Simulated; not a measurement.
How the barrier moves along a series

Four-centre ligand exchange: in every member these bonds form or tighten: B–H, H–N; these break or loosen: B–N, H–H. Only the spectator groups change.

Gas-phase electronic energies, without zero-point energy, by CCSD(T) at an estimated basis limit (MP2 extrapolated from triple and quadruple zeta, plus CCSD(T) − MP2 in triple zeta); the program, def2-TZVPP and QZVPP, frozen cores, on PBE0-D4/def2-TZVP structures. Extrapolation: Hartree–Fock as exp(−7.88 √X), correlation as X^−2.97. All energies, in eV, count from the separated reactants, without counterpoise correction; the start and end structures are the complexes reached by relaxing down from the saddle, and deeper ones may exist. Brackets give SMILES, or, where every atom is bracketed, only which atoms are joined. Steps whose reference was doubtful or whose search ended elsewhere are left out.

| reactants | products | start structure | saddle | end structure | saddle by PBE0-D4/TZ |
| --- | --- | --- | --- | --- | --- |
| BNH₄ ([BH2][NH2]) + H₂ | BH₃ + NH₃, still joined by a dative B–N bond | -0.014 | 1.732 | -0.007 | 1.459 |
| BNH₂F₂ ([NH2][B]([F])[F]) + H₂ | BHF₂ ([F][BH][F]) + NH₃, still joined by a dative B–N bond | -0.022 | ? | 0.132 | 1.764 |
| CH₄BF₂N ([CH3][NH][B]([F])[F]) + H₂ | BHF₂ ([F][BH][F]) + CH₅N ([CH3][NH2]), still joined by a dative B–N bond | -0.027 | 1.982 | -0.003 | 1.745 |
| CH₆BN ([BH2][NH][CH3]) + H₂ | CH₅N ([CH3][NH2]) + BH₃, still joined by a dative B–N bond | -0.026 | 1.742 | -0.106 | 1.477 |
| C₂H₈BN ([CH3][B]([CH3])[NH2]) + H₂ | C₂H₇B ([CH3][BH][CH3]) + NH₃, still joined by a dative B–N bond | -0.025 | 1.859 | 0.269 | 1.627 |

Q: Fit a straight line of the saddle against the PBE0-D4 saddle to the 4 complete rows, and use it to predict the missing value.

A: Means: x̄ = 1.577, ȳ = 1.829. Σ(x − x̄)(y − ȳ) = 0.04735 and Σ(x − x̄)² = 0.05465, so the slope is 0.866 (correlation 1.00). For x = 1.764: y = 1.829 + 0.866 × (1.764 − (1.577)) = 1.991 eV. The calculation gives 2.020 eV, so the line misses by 0.029 eV (this x lies outside the fitted range).

Above its own start structure that saddle lies 2.042 eV.

Q: How do the PBE0-D4 saddles lie against the coupled-cluster estimate?

A: All lower, by 0.232 to 0.273 eV.

The T1 diagnostic stays at or below 0.013.

For scale, one of the runs: CCSD(T)/def2-TZVPP, 264 basis functions, launched by `dft run in.yaml --threads 4 --pin off --events-out ev --progress --plain --max-ram 9574MiB`. Hardware: 4 CPU threads of an Intel Xeon, shared host. Wall time 2.8 min; peak host memory 6.8 GiB.
